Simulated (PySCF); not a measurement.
**Correlation energy of Mn²⁺ (manganese, charge +2)**

[Ar] 3d4 4p1, one real determinant (an excited configuration). All numbers are calculated (PySCF 2.14, the spin-free X2C one-electron Hamiltonian (Gaussian nucleus), in x2c-TZVPPall with one added diffuse shell each of s, p, d, f type (7s6p5d3f1g, 80 functions)). Frozen: [Ar]; 5 electrons correlated.

| level | correlation energy (mhartree) |
| --- | --- |
| CCSD | -52.64 |
| (T) | -0.50 |
| CCSD(T) | -53.14 |

Diagnostics: T1 = 0.0055, D1 = 0.0137, largest double amplitude 0.042.

The real determinant used has ⟨L²⟩ near 8 against 12 for a pure F term, so it mixes terms.

Cost of the coupled-cluster step: about 4 core-seconds, for 5 correlated electrons.

Iterations:

```
CC2 = 0
CCSD nocc = (np.int64(5), np.int64(0)), nmo = (71, 71)
frozen orbitals [[0, 1, 2, 3, 4, 5, 6, 7, 8], [0, 1, 2, 3, 4, 5, 6, 7, 8]]
max_cycle = 100
direct = 0
conv_tol = 1e-08
conv_tol_normt = 1e-06
diis_space = 8
diis_start_cycle = 0
Init t2, MP2 energy = -0.046934586793398
Init E_corr(UCCSD) = -0.0469345867986362
cycle = 1  E_corr(UCCSD) = -0.0515365761283531  dE = -0.00460198933  norm(t1,t2) = 0.0162967
cycle = 2  E_corr(UCCSD) = -0.0522349970822018  dE = -0.000698420954  norm(t1,t2) = 0.00655955
cycle = 3  E_corr(UCCSD) = -0.0525501277408323  dE = -0.000315130659  norm(t1,t2) = 0.00345154
cycle = 4  E_corr(UCCSD) = -0.0525258023355623  dE = 2.43254053e-05  norm(t1,t2) = 0.00179852
cycle = 5  E_corr(UCCSD) = -0.0525639924700707  dE = -3.81901345e-05  norm(t1,t2) = 0.00156598
cycle = 6  E_corr(UCCSD) = -0.0525940748180162  dE = -3.00823479e-05  norm(t1,t2) = 0.00139143
cycle = 7  E_corr(UCCSD) = -0.0526004830184118  dE = -6.4082004e-06  norm(t1,t2) = 0.00113246
cycle = 8  E_corr(UCCSD) = -0.0526004767104473  dE = 6.30796452e-09  norm(t1,t2) = 0.0019758
cycle = 9  E_corr(UCCSD) = -0.0526367674443751  dE = -3.62907339e-05  norm(t1,t2) = 0.00197307
cycle = 10  E_corr(UCCSD) = -0.0526427700185133  dE = -6.00257414e-06  norm(t1,t2) = 0.000243431
cycle = 11  E_corr(UCCSD) = -0.0526411184391368  dE = 1.65157938e-06  norm(t1,t2) = 0.000110464
cycle = 12  E_corr(UCCSD) = -0.0526417423352111  dE = -6.23896074e-07  norm(t1,t2) = 3.21108e-05
cycle = 13  E_corr(UCCSD) = -0.0526419470293479  dE = -2.04694137e-07  norm(t1,t2) = 1.16653e-05
cycle = 14  E_corr(UCCSD) = -0.0526418783099035  dE = 6.87194445e-08  norm(t1,t2) = 3.36316e-06
cycle = 15  E_corr(UCCSD) = -0.0526418321878312  dE = 4.61220722e-08  norm(t1,t2) = 1.18483e-06
cycle = 16  E_corr(UCCSD) = -0.0526418297679672  dE = 2.41986406e-09  norm(t1,t2) = 9.86724e-07
UCCSD converged
E(UCCSD) = -1156.182379075344  E_corr = -0.05264182976796716
UCCSD(T) correction = -0.000499478917415048
```

The reference is one real determinant that mixes LS terms of this configuration.
